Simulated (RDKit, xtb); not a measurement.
Species: sum formula SiBrCl3 (charge 0, singlet). SMILES: Cl[Si](Cl)(Cl)Br

Atoms: Si1, Cl2, Cl3, Cl4, Br5. Bonds: Si1-Cl2, Si1-Cl3, Si1-Cl4, Si1-Br5.

Optimised bond lengths (Å) and angles (degrees) at several levels: UFF with RDKit; GFN1-xTB with xtb; GFN2-xTB with xtb.

```csv
coordinate,UFF,GFN1-xTB,GFN2-xTB
Si1-Cl2,2.094,2.024,2.012
Si1-Br5,2.255,2.258,2.201
Cl2-Si1-Cl3,109.5,109.9,110.8
Cl2-Si1-Br5,109.5,109.0,108.1
```
